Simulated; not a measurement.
`B[SiH2]OCC`. The species carries charge 0 and has multiplicity 1.

```xyz
14

B     1.731   -1.045   -1.727
Si   -0.246   -0.902   -1.419
O    -0.710   -0.451    0.098
C    -0.325    0.786    0.663
C    -0.778    0.841    2.101
H     2.564   -0.684   -0.947
H     2.120   -1.501   -2.764
H    -0.914   -2.208   -1.665
H    -0.754    0.083   -2.432
H    -0.774    1.610    0.092
H     0.766    0.905    0.606
H    -1.863    0.734    2.163
H    -0.497    1.796    2.553
H    -0.320    0.036    2.678
```

(1) What are the harmonic wavenumbers in cm⁻¹ at PBE0-D4/def2-TZVP (finite differences of forces, unscaled)? (An estimate is asked.)

(2) Is this a minimum?

(3) Give the ideal-gas thermochemistry at 298.15 K and 1 bar (rigid rotor, harmonic oscillator; point group C1, symmetry number 1).

(4) Rotational constants (cm⁻¹)?

Answers

(1) The program gave: 35, 86, 136, 181, 224, 266, 367, 393, 578, 650, 740, 782, 813, 884, 905, 924, 979, 1124, 1151, 1171, 1178, 1313, 1391, 1422, 1474, 1490, 1514, 2144, 2218, 2579, 2661, 2994, 3026, 3055, 3134, 3139.

(2) Yes, all 36 modes are real.

(3) Zero-point energy 281.8 kJ/mol; H(298) − E = 306.0 kJ/mol; entropy 370.6 J/(mol·K), of which translation 164.7, rotation 112.0, vibration 93.9; G(298) − E = 195.5 kJ/mol. Modes under 100 cm⁻¹ are hindered rotations or soft bends, so the harmonic entropy is rough.

(4) 0.3075, 0.06413, 0.05719.

Wall times of runs on this molecule (14 atoms): PBE0-D4/def2-TZVP relaxation, 59 s; PBE0-D4/def2-TZVP vibrational analysis, 3.8 min. They ran on 4 threads (processor not recorded). The program was a development build.
